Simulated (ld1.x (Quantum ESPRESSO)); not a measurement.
## Scattering properties, TM potential for As (Z = 33)

ld1.x (Quantum ESPRESSO) 7.5 input, shortened:

```
&input
   title='As', zed=33., rel=2, dft='PZ', iswitch=3,
   config='[Ar] 3d10 4s2 4p3', rel_dist='average'
 /
 &inputp
   pseudotype=2, tm=.true., lloc=1,
   nlcc=.true., new_core_ps=.true.
 /
2
4S  1  0   2.00   0.00  1.15  1.15  0.0
4P  2  1   3.00   0.00  1.30  1.30  0.0
 &test
   configts(1)='4s2 4p3'
 /
```

Open shells are filled in proportion to 2j + 1 (rel_dist='average').

The phase is arctan(r·u′/u) with u = r·R(r), unwrapped; energies in Ry, scanned from -3 to 5 Ry. A pole is an energy at which the radial function vanishes at the test radius. The pseudo phase is shifted by a multiple of π to meet the all-electron one at the reference energy, and phase errors are pseudo minus all-electron; the curves can meet again beyond the range given. Levels narrower than the energy grid can be missing from the lists of poles.

Task: For each channel, where are the poles, and over which energies does the pseudopotential scatter like the atom?

Result:

```tsv
channel	radius (bohr)	reference energy (Ry)	poles, all-electron	poles, pseudo	unbroken range about the reference energy with phases within 0.05 rad	phase error 1 Ry above the reference energy (rad)
s	1.40	-1.08	none	none	the whole range	-0.006
p1/2	1.40	-0.41	none	4.54	below 1.4	+0.027
p3/2	1.40	-0.39	none	4.54	below 0.7	-0.041
```

Phases in the s channel:

```
E (Ry)  all-electron  pseudo
 -3.00         0.999   0.994
 -2.76         0.967   0.963
 -2.52         0.930   0.927
 -2.28         0.889   0.886
 -2.04         0.842   0.840
 -1.80         0.787   0.786
 -1.56         0.724   0.724
 -1.32         0.652   0.651
 -1.08         0.567   0.567
 -0.84         0.470   0.469
 -0.60         0.358   0.357
 -0.36         0.232   0.229
 -0.12         0.093   0.087
  0.12        -0.054  -0.064
  0.36        -0.204  -0.218
  0.60        -0.350  -0.369
  0.84        -0.488  -0.510
  1.08        -0.612  -0.637
  1.32        -0.722  -0.750
  1.56        -0.818  -0.847
  1.80        -0.901  -0.931
  2.04        -0.973  -1.004
  2.28        -1.035  -1.066
  2.52        -1.088  -1.120
  2.76        -1.135  -1.167
  3.00        -1.176  -1.208
  3.24        -1.212  -1.244
  3.48        -1.244  -1.276
  3.72        -1.273  -1.305
  3.96        -1.298  -1.330
  4.20        -1.321  -1.354
  4.44        -1.342  -1.375
  4.68        -1.361  -1.394
  4.92        -1.379  -1.412
```

Cost: the run behind this took 1.3 s of wall time on one thread (processor not recorded).
